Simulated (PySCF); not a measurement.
**Finite-field polarisability of Si(2+) (silicon, charge +2)**

[Ne] 3s2, closed-shell 1S. All numbers are calculated (PySCF 2.14, the spin-free X2C one-electron Hamiltonian (Gaussian nucleus), in dyall-av3z). Frozen: [Ne]. Energy changes in a uniform field (μhartree):

```
axis  F (au)        HF       MP2      CCSD   CCSD(T)
   x   0.004   -99.534   -96.639   -95.305   -95.305
   x   0.008  -398.154  -386.574  -381.242  -381.242
```

(1) Derive α along x at CCSD(T) from the two fields.

(2) And the mean polarisability at each level?

Results:

(1) With ΔE = −αF²/2 − γF⁴/24, α = −(16 ΔE(F) − ΔE(2F))/(6F²) = 11.91 bohr³.

(2) HF 12.44, MP2 12.08, CCSD 11.91, CCSD(T) 11.91 bohr³.
